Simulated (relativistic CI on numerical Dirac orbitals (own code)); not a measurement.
## Lr LXXXVI: q coefficients and field-shift factors

Calculated at this level of theory: Dirac-Coulomb-Breit CI, separate exchange-only KLI orbitals for each configuration, derivatives by finite differences, unscaled Slater integrals, QED left out (own radial code, finite nucleus).

CI space (outside the closed core [Ne]): 3s²3p⁶, 3s²3p⁵3d, 3s3p⁶3d, 3s²3p⁵4s, 3p⁶3d², 3p⁵3d³, 3p⁵3d²4s. Double excitations out of closed p, d and f shells are left out; levels of such configurations are missing from the list, as are those of other unlisted configurations, and high levels can miss mixing partners.

With x = (α/α₀)² − 1 an excitation energy changes as ω = ω₀ + qx; K = 2q/ω₀ is the relative enhancement. Terms are leading LS components, so labels can repeat. The field-shift factor is F = δν/δ⟨r²⟩ for the transition from the lowest level.

Lowest level 3s²3p⁶ ¹S0.

| Level | ω₀ (cm⁻¹) | q (cm⁻¹) | K | F (GHz/fm²) |
| --- | --- | --- | --- | --- |
| 3s²3p⁵3d ³P°0 | 2996116 | 360800 | 0.241 | 312 |
| 3s²3p⁵3d ³P°1 | 3152214 | 368300 | 0.234 | 319 |
| 3s²3p⁵3d ³F°3 | 3165253 | 333600 | 0.211 | 315 |
| 3s²3p⁵3d ³D°2 | 3226458 | 352900 | 0.219 | 318 |
| 3s²3p⁵3d ³F°4 | 5980483 | 3.367e+06 | 1.13 | 740 |
| 3s²3p⁵3d ¹D°2 | 6056655 | 3.387e+06 | 1.12 | 740 |
| 3s²3p⁵3d ³D°3 | 6189511 | 3.39e+06 | 1.1 | 747 |
| 3s²3p⁵3d ¹P°1 | 6551606 | 3.425e+06 | 1.05 | 730 |
| 3s²3p⁵3d ³F°2 | 17874109 | 2.354e+07 | 2.63 | -22500 |
| 3s²3p⁵3d ³D°1 | 18350857 | 2.368e+07 | 2.58 | -22600 |
| 3s²3p⁵3d ³P°2 | 20810443 | 2.662e+07 | 2.56 | -22100 |
| 3s²3p⁵3d ³F°3 | 20869512 | 2.662e+07 | 2.55 | -22100 |
| 3s3p⁶3d ³D1 | 21065441 | 2.461e+07 | 2.34 | -140000 |

At this charge energies of transitions that change n are usually good to better than 1 %, and those within a shell (Δn = 0) to a few per cent.
